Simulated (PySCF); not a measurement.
C4H7FO3Si.
Atom-mapped SMILES: `[O:1]=[CH:2][C@@H:3]1[O:4][C@H:5]([F:6])[O:7][CH2:8][SiH2:9]1`

Probes without a nucleus sit at each ring's centroid and 1 Å off its mean plane on both sides; NICS is minus the shielding there, NICSzz its component along the normal. Level: GIAO PBE0/pcSseg-1 (PySCF, non-relativistic, gas phase) on the GFN2-xTB geometry, one conformer.

Ring bond lengths (Å), with Mayer bond orders in brackets: C3–O4 1.433 (0.84), O4–C5 1.362 (1.04), C5–O7 1.355 (1.07), O7–C8 1.442 (0.83), C8–Si9 1.909 (0.89), Si9–C3 1.933 (0.80).

Question: Give the NICS values of each ring in ppm.

Answer: 
```csv
ring,type,NICS(0),"NICS(1), two faces","NICS(1)zz, two faces",rms pucker (Å),"centre to ring atoms, mean (Å)"
C3–O4–C5–O7–C8–Si9,6-membered ring with 2 O and Si; formal bonds all single,-1.4,-1.1 / -1.2,2.9 / 4.6,0.22,1.51
```

Question: What can be read from them?

Answer: 
- C3–O4–C5–O7–C8–Si9: mean NICS(1)zz 3.8 ppm, deshielded. C3, C5, C8, Si9 have four or more neighbours; no verdict on aromaticity is drawn.

Question: At the first NICS(1) probe listed for ring C3–O4–C5–O7–C8–Si9, 1 Å off the ring, what do the in-plane components average?

Answer: The isotropic value is a third of the trace: (3 × -1.1 − (2.9))/2 = -3.1 ppm.

Question: Give the inner angles of the rings and the Hirshfeld charges of the ring atoms.

Answer: 
- C3–O4–C5–O7–C8–Si9: C3 111.4° (-0.051 e), O4 118.1° (-0.140 e), C5 118.5° (+0.181 e), O7 115.9° (-0.141 e), C8 107.9° (-0.091 e), Si9 98.9° (+0.343 e); sum 670.7° against 720° for a flat convex ring.

Time: 34 s wall; peak memory 0.86 GiB. Hardware: one thread of an Arm Neoverse V2 (shared host). This is the whole shielding run at PBE0/pcSseg-1, SCF included.
